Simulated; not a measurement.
```yaml
crystal:
  periodic: [false, false, false]
  atoms:
    - {symbol: Mo, position_ang: [-0.046277, -0.264378, -0.158581]}
    - {symbol: C, position_ang: [-0.327253, 0.016680, 1.694885]}
    - {symbol: H, position_ang: [0.233090, -0.038715, 2.429324]}
    - {symbol: O, position_ang: [1.739052, 0.469764, -0.858170]}
    - {symbol: H, position_ang: [2.354995, 0.755118, -0.535542]}
    - {symbol: O, position_ang: [-1.260058, 1.291012, -0.961868]}
    - {symbol: H, position_ang: [-1.585520, 1.760094, -0.402965]}
    - {symbol: O, position_ang: [-0.624050, -1.742939, -0.840635]}
    - {symbol: H, position_ang: [-0.747056, -2.567660, -0.543246]}
basis:
  gaussian: {orbitals: def2-mTZVPP}
magnetization: {spin_polarized: true, initial_magnetization: 2}
hamiltonian: {xc: {name: PBE-QIDH}}
scf: {omitted_lower_state_checks: [starts]}
output: {forces: true}
```

```sh
$ dft run in.yaml --threads 4 --pin off --events-out ev --progress --plain --max-ram 3916MiB
```

Shortened log:

```
Functional definition: PBE-QIDH
1392 factors; integrals over basis functions are off by at most 1.1e-3 eV
mean field evaluation 1: about -9058.5447 eV, gradient 5.8e1 eV
mean field evaluation 2: about -9058.5515 eV, gradient 5.8e1 eV
mean field evaluation 4: about -9068.9351 eV, gradient 1.6e1 eV
mean field evaluation 8: about -9070.0678 eV, gradient 6.2e-1 eV
mean field evaluation 16: about -9070.1092 eV, gradient 1.9e-1 eV
mean field -9070.29720649 eV, -333.3272742702 hartree, gradient 2.9e-6 eV, S^2 2.470144; 0 other end points of the search recorded, 0 dependent functions left out
4 core orbitals not correlated: weight in the atoms' cores, before any rotation towards them, 1.000 or more for the frozen orbitals, at most 0.000 for the correlated occupied ones
reference -9070.29722653 eV, -333.3272750066 hartree; 21, 19 occupied and 119, 121 virtual orbitals, 1392 factors
second order -32.44213259 eV of doubles, -0.00000000 eV of singles
Total energy: -9081.11127073 eV, -333.7246838008 hartree
Atom 0 at    -0.046277    -0.264378    -0.158581 Å, force     1.976218     9.434555     0.742631 eV/Å
Atom 1 at    -0.327253     0.016680     1.694885 Å, force    -4.528673    -1.115284    -8.735079 eV/Å
Atom 2 at     0.233090    -0.038715     2.429324 Å, force     5.020378     0.293142     8.048660 eV/Å
Atom 3 at     1.739052     0.469764    -0.858170 Å, force   -22.152638   -10.262012    -9.947053 eV/Å
Atom 4 at     2.354995     0.755118    -0.535542 Å, force    19.619773     8.813336    10.726847 eV/Å
Atom 5 at    -1.260058     1.291012    -0.961868 Å, force     7.967885   -11.084010    -9.778449 eV/Å
Atom 6 at    -1.585520     1.760094    -0.402965 Å, force    -6.249526     8.989757    10.875443 eV/Å
Atom 7 at    -0.624050    -1.742939    -0.840635 Å, force    -0.920073    -0.132396    -3.649849 eV/Å
Atom 8 at    -0.747056    -2.567660    -0.543246 Å, force    -0.733344    -4.937088     1.716851 eV/Å
Dipole moment:     0.163270    -0.730597     0.699271 e Å
Checks for a lower state left out: starts
```

Hardware: 4 threads of Arm Neoverse V2 on a shared host. Wall time 20 s, peak host memory 0.89 GiB.

In the def2 sets Mo takes a core potential; there is no spin–orbit coupling. Correlated methods freeze 4 core orbitals; core or outer-core shells of Mo are correlated, in sets that lack core-valence functions. The charge 0 triplet is spin-contaminated (final ⟨S²⟩ up to 2.47, 2.00 for a pure state).
